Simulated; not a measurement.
As4+, configuration [Ar] 3d10 4s1 (the NIST ground configuration). Method: Dirac Kohn-Sham, revPBE, spin-unpolarised, spherical densities, point nucleus; computed with a radial shooting solver on a logarithmic mesh with Libxc functionals.

X-ray form factor f0, the Fourier transform of the density (f0(0) = 29):

sin(theta)/lambda (1/angstrom),f0 (electrons)
0.05,28.771
0.1,28.113
0.15,27.099
0.2,25.829
0.25,24.399
0.3,22.890
0.4,19.855
0.5,17.016
0.6,14.516
0.8,10.733
1,8.412
1.25,6.827
1.5,5.922
2,4.611

The calculation behind this needed 0.16 s of wall time on one thread (processor not recorded).
